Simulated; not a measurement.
A nudged elastic band was laid between two geometries of C2H8OSSi (13 atoms, charge 0, multiplicity 1).

Theory: UKS PBE-D4/6-31G* in the program.

```json
{"movable images": "7", "climbing image": "yes", "spring": "5.0 eV/Å²", "optimiser": "quadratic models (default)", "start path": "through a guess of the saddle point", "force threshold": "0.05 eV/Å", "iteration limit": "60", "end points": "relaxed"}
```

Initial state:

```xyz
13
Properties=species:S:1:pos:R:3
C -0.694 -0.727 1.636
O 0.537 -0.292 1.057
C 0.868 -0.971 -0.119
S -0.223 -0.581 -1.598
Si -0.061 1.567 -1.491
H -0.663 -1.812 1.861
H -1.548 -0.523 0.964
H -0.812 -0.161 2.572
H 1.900 -0.680 -0.364
H 0.798 -2.072 -0.007
H -0.890 2.171 -0.397
H 1.372 1.965 -1.291
H -0.561 2.080 -2.808
```

Final state:

```xyz
13
Properties=species:S:1:pos:R:3
C -0.703 -1.038 1.755
O 0.418 -0.248 1.346
C 0.899 -0.561 0.094
S -0.269 0.116 -1.269
Si 0.455 2.393 -1.450
H -0.465 -2.119 1.710
H -1.590 -0.836 1.125
H -0.919 -0.749 2.793
H 1.857 -0.036 -0.046
H 0.981 -1.652 -0.089
H -0.883 2.794 -0.797
H 0.425 -0.438 -2.299
H -0.184 2.338 -2.858
```

(1) What changes between the two ends?

(2) What energy profile does the band end with?

(3) What is the geometry of the highest image?

(4) What are the harmonic wavenumbers there?

The band took 27 iterations and of the order of 11 core-minutes.

## Answers

(1) Bonds broken: Si5–H12. Bonds formed: S4–H12.

(2) The run converged. The highest image is number 5 of 0 to 8, 2.49 eV above the first end and 0.40 eV above the last; the last end lies 2.08 eV above the first. A vibrational analysis at the climbing image gives one clearly imaginary mode, 353i cm⁻¹: a first-order saddle point. The orbitals were unrestricted but ended closed-shell.

```json
{"image": "0", "path coordinate (Å)": "0.00", "energy (eV)": "0.00", "Si5–H12 (Å)": "1.50", "S4–H12 (Å)": "3.02"}
{"image": "1", "path coordinate (Å)": "0.46", "energy (eV)": "0.01", "Si5–H12 (Å)": "1.50", "S4–H12 (Å)": "3.00"}
{"image": "2", "path coordinate (Å)": "0.91", "energy (eV)": "0.18", "Si5–H12 (Å)": "1.49", "S4–H12 (Å)": "2.76"}
{"image": "3", "path coordinate (Å)": "1.37", "energy (eV)": "1.00", "Si5–H12 (Å)": "1.48", "S4–H12 (Å)": "2.33"}
{"image": "4", "path coordinate (Å)": "1.83", "energy (eV)": "2.19", "Si5–H12 (Å)": "1.56", "S4–H12 (Å)": "1.88"}
{"image": "5", "path coordinate (Å)": "2.29", "energy (eV)": "2.49", "Si5–H12 (Å)": "1.86", "S4–H12 (Å)": "1.46"}
{"image": "6", "path coordinate (Å)": "3.43", "energy (eV)": "2.10", "Si5–H12 (Å)": "2.90", "S4–H12 (Å)": "1.36"}
{"image": "7", "path coordinate (Å)": "4.57", "energy (eV)": "2.09", "Si5–H12 (Å)": "2.97", "S4–H12 (Å)": "1.36"}
{"image": "8", "path coordinate (Å)": "5.71", "energy (eV)": "2.08", "Si5–H12 (Å)": "2.96", "S4–H12 (Å)": "1.36"}
```

(3) 
```xyz
13
Properties=species:S:1:pos:R:3:forces:R:3
C -0.721 -0.620 1.493 0.00 0.00 0.00
O 0.595 -0.234 1.093 0.00 0.00 0.00
C 1.040 -0.896 -0.040 0.00 0.00 0.00
S 0.149 -0.411 -1.639 0.00 0.00 0.00
Si 0.020 2.110 -1.216 0.00 0.00 0.00
H -0.776 -1.711 1.678 0.00 0.00 0.00
H -1.467 -0.338 0.725 0.00 0.00 0.00
H -0.934 -0.075 2.424 0.00 0.00 0.00
H 2.106 -0.652 -0.164 0.00 0.00 0.00
H 0.898 -1.994 0.016 0.00 0.00 0.00
H -1.033 1.973 -0.118 0.00 0.00 0.00
H 1.077 0.704 -1.824 0.00 0.00 0.00
H -0.933 2.111 -2.412 0.00 0.00 0.00
```

(4) 353i, 77, 113, 160, 180, 206, 258, 349, 442, 569, 610, 622, 878, 950, 954, 1039, 1126, 1147, 1182, 1277, 1309, 1434, 1455, 1464, 1475, 1744, 2030, 2051, 2944, 2959, 3011, 3085, 3102 cm⁻¹.

Run time: 5.7 min on 2 threads of Intel(R) Xeon(R) Gold 6455B (Sapphire Rapids) (shared host), peak memory 0.23 GiB.
